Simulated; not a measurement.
A set of 12 reactions (group exchange), with CCSD(T)/CBS values in kJ/mol:

```json
{"reaction": "`B1O[SiH2]S1` + `OC(O)(O)Cl` → `ClB1O[SiH2]S1` + `OC(O)O`", "ΔE": "-128.2"}
{"reaction": "`[CH3][GeH]([CH3])[CH3]` + `C#N` → `[CH3][GeH2][CH3]` + `CC#N`", "ΔE": "-1.9"}
{"reaction": "`ClB(Cl)[SiH2][GeH3]` + `B1CN1` → `ClB(Cl)B1CN1` + `[SiH3][GeH3]`", "ΔE": "-7.8"}
{"reaction": "`B[Te][SiH2]N` + `CCCl` → `BC(C)Cl` + `N[SiH2][TeH]`", "ΔE": "62.2"}
{"reaction": "`[OH][AlH][CH2][SeH]` + `C=CS` → `C=[C](S)[AlH][OH]` + `C[SeH]`", "ΔE": "-2.5"}
{"reaction": "`N[Si@H](O)N[Si@@H](N)F` + `C#C[SiH2]N` → `N[SiH2]C#C[SiH](N)O` + `N[SiH](N)F`", "ΔE": "41.2"}
{"reaction": "`CN[SiH2]F` + `CCC(C)Cl` → `CN[SiH2]Cl` + `CCC(C)F`", "ΔE": "61.0"}
{"reaction": "`O[SiH2]N[SiH2][AlH2]` + `C=CCl` → `[AlH2]/[CH]=C/Cl` + `O[SiH2]N[SiH3]`", "ΔE": "-28.4"}
{"reaction": "`[SiH3]OC[TeH]` + `FC1CO1` → `FC1([TeH])CO1` + `CO[SiH3]`", "ΔE": "15.0"}
{"reaction": "`[SiH3][SiH]1CC1` + `[OH][GeH]([OH])[OH]` → `[OH][Ge]([OH])([OH])[SiH3]` + `C1C[SiH2]1`", "ΔE": "-5.6"}
{"reaction": "`C#C[SiH2][SiH2]C` + `CCC=O` → `C[SiH2]C=O` + `C#C[SiH2]CC`", "ΔE": "13.4"}
{"reaction": "`[OH][AlH][CH2][SeH]` + `O[SiH](O)O` → `O[Si](O)(O)[SeH]` + `[CH3][AlH][OH]`", "ΔE": "-99.8"}
```

Program: an electronic-structure code. Geometries: PBE0-D4/def2-TZVP. ΔE: electronic, gas phase. CCSD(T)/CBS adds triple-zeta CCSD(T) − MP2 to the extrapolated MP2 energy (def2 sets, frozen cores). This one scheme is used for every species. DFT in def2-TZVPP. B3LYP here is the variant with VWN-RPA as its local correlation; programs differ in this. Elements past krypton have def2 core potentials. For Ge, Se, Te outer-core shells are correlated without core-valence functions, which leaves a few kJ/mol of doubt a bond. Scalar relativity is left out up to krypton. One conformer a species, not always the lowest. Close contacts that the SMILES don't draw, and that count in the energies: Cl···B 2.13 Å in `BC(C)Cl`; Se···Al 2.72 Å in `[OH][AlH][CH2][SeH]`.

Question: Give the mean, mean absolute and largest difference (level minus CCSD(T)/CBS, kJ/mol) for: PBE0-D4, B3LYP-D4, ωB97X-V, ωB97M-V, B2PLYP, r2SCAN, B3LYP, HF/def2-TZVPP, MP2/def2-TZVPP, SCS-MP2/def2-TZVPP, CCSD/def2-TZVPP, CCSD(T)/def2-TZVPP, MP2/def2-QZVPP, CCSD/CBS(def2). (Estimate.)

Answer: Computed: 
```csv
level,mean,mean absolute,largest
PBE0-D4,-0.5,5.7,-12.3
B3LYP-D4,-2.3,3.7,-9.7
ωB97X-V,-2.3,4.2,-10.9
ωB97M-V,-3.4,4.6,-11.2
B2PLYP,-2.9,3.2,-7.9
r2SCAN,-1.6,5.4,-11.8
B3LYP,-4.2,5.6,-15.0
HF/def2-TZVPP,-5.5,6.9,-17.2
MP2/def2-TZVPP,-0.9,3.2,-11.1
SCS-MP2/def2-TZVPP,-1.7,3.4,-9.4
CCSD/def2-TZVPP,-1.0,2.0,-5.3
CCSD(T)/def2-TZVPP,0.0,1.8,4.0
MP2/def2-QZVPP,-0.9,2.9,-11.0
CCSD/CBS(def2),-1.0,1.1,-2.9
```

The largest T1 diagnostic in the set is 0.014, for `B[Te][SiH2]N` (customary mark 0.02).

CCSD(T)/CBS is a level of theory with its own doubt, and the functionals carry their triple-zeta basis error, so these figures describe this set and don't rank the functionals.

Wall-clock times of runs on species here (3 to 15 atoms): PBE0-D4/def2-TZVPP single point (47 runs), 0.3 to 6 s each on 2 to 4 threads, plus one NVIDIA H100 GPU for 3 of the runs; wB97X-V/def2-TZVPP single point (47 runs), 0.85 to 17 s each on 2 to 4 threads, plus one NVIDIA H100 GPU for 3 of the runs; wB97M-V/def2-TZVPP single point (47 runs), 0.95 to 24 s each on 2 to 4 threads, plus one NVIDIA H100 GPU for 3 of the runs; MP2/def2-QZVPP single point (41 runs), 4.2 to 42 s each on 2 to 4 threads, plus one NVIDIA H100 GPU for 4 of the runs; CCSD(T)/def2-QZVPP single point (6 runs), 3.6 s to 8.6 min each on 2 to 4 threads, plus one NVIDIA H100 GPU for one of the runs; PBE0-D4/def2-TZVP vibrational analysis (37 runs), 3.6 s to 4.3 min each on 2 to 4 threads. They ran on various AMD EPYC, Arm Neoverse and Intel Xeon processors (where recorded). Some hosts and some GPUs were shared, so the times are rough. The program was a development build.
